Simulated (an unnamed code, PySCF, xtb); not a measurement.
Breaking the C4–H5 bond in CH4GeO (SMILES C[O][GeH]) (multiplicity 1 held, fragments rigid). Energies count from the point at 1.093 Å.
Geometry at that point (charge 0, multiplicity 1):
```xyz
7

Ge    -0.3092    -0.4404     0.6133
H     -1.3390    -0.7616    -0.6020
O      0.7362     0.6534    -0.3365
C      0.6019     1.0336    -1.6953
H      0.4997     2.1200    -1.7566
H      1.5021     0.7410    -2.2416
H     -0.2698     0.5637    -2.1609
```

```tsv
level	energy at R = 3.497 Å (eV)	cost
GFN2-xTB	5.293	-
R-HF/3-21G	8.339	-
U-HF/LANL2DZ	3.731	-
R-HF/cc-pVTZ	7.720	-
R-PBE/cc-pVTZ	5.511	×1
U-PBE/cc-pVTZ	4.531	-
R-BP86/LANL2DZ	5.626	-
R-r2SCAN/cc-pVTZ	5.892	×2
U-r2SCAN/cc-pVTZ	4.507	-
R-B3LYP/LANL2DZ	6.202	-
U-wB97X-V/cc-pVTZ	4.738	-
R-MP2/cc-pVTZ	6.289	-
R-SCS-MP2/cc-pVTZ	6.059	-
R-CCSD/cc-pVTZ	5.398	-
R-CCSD(T)/cc-pVTZ	4.014	×8
CASSCF(2,2)/cc-pVTZ	4.241	-
SC-NEVPT2 on CASSCF(2,2)/cc-pVTZ	4.617	-
FIC-NEVPT4(SD) on CASSCF(2,2)/cc-pVTZ	4.694	-
FIC-MRCISD on CASSCF(2,2)/cc-pVTZ	4.647	-
FIC-MRCISD+Q on CASSCF(2,2)/cc-pVTZ	4.698	-
```

The rows run from 3.731 (U-HF/LANL2DZ) to 8.339 eV (R-HF/3-21G). In cc-pVTZ the value moves R-HF 7.720, R-MP2 6.289, R-CCSD 5.398, R-CCSD(T) 4.014, a shift of -3.706 from R-HF to R-CCSD(T). At this length restricted coupled cluster breaks down: R-CCSD ends too high and R-CCSD(T) too low beside the NEVPT and MRCISD rows (4.617 to 4.698 eV), which is a failure of the method and not the bond's true energy. The 3 U-functionals in cc-pVTZ without D3 or D4 span 0.231, from U-r2SCAN to U-wB97X-V.

Restricted levels (R-, RO-) in cc, def2 and unpolarised 6-31G sets keep to the state of the molecule at rest. U- levels take the lowest unrestricted solution at each point, which mixes spins at long bonds. Active spaces are followed from a long bond inwards. Curves can end on different states.

Cores are frozen in the correlated methods. Filled d and f shells under p-block atoms count as core. Rows in 3-21G, LANL2DZ carry no dispersion term and start afresh at each structure; the Pople sets are all-electron and without relativity. LANL2DZ brings its own core potentials from Na on.

Doubts at one or more of the structures used: a restricted determinant that unrestricted orbitals would lower (R-HF/3-21G, R-HF/cc-pVTZ, R-PBE/cc-pVTZ, R-r2SCAN/cc-pVTZ, R-MP2/cc-pVTZ, R-SCS-MP2/cc-pVTZ, R-CCSD/cc-pVTZ, R-CCSD(T)/cc-pVTZ); a spin-contaminated determinant (U-HF/LANL2DZ, U-PBE/cc-pVTZ, U-r2SCAN/cc-pVTZ, U-wB97X-V/cc-pVTZ); other coupled-cluster roots lie near (R-CCSD/cc-pVTZ, R-CCSD(T)/cc-pVTZ); T1 above 0.05 (R-CCSD/cc-pVTZ, R-CCSD(T)/cc-pVTZ).

The values were computed with the unnamed code with Gaussian orbitals; PySCF for 3-21G rows, LANL2DZ rows; xtb for the GFN methods. Values without a source in brackets are computed. The GFN methods have no spin term and hold the electronic entropy of 300 K.

Costs are rough ratios of core time to R-PBE/cc-pVTZ (about 6 s over the structures, on one shared machine); a dash marks a level with no comparable run of its own.
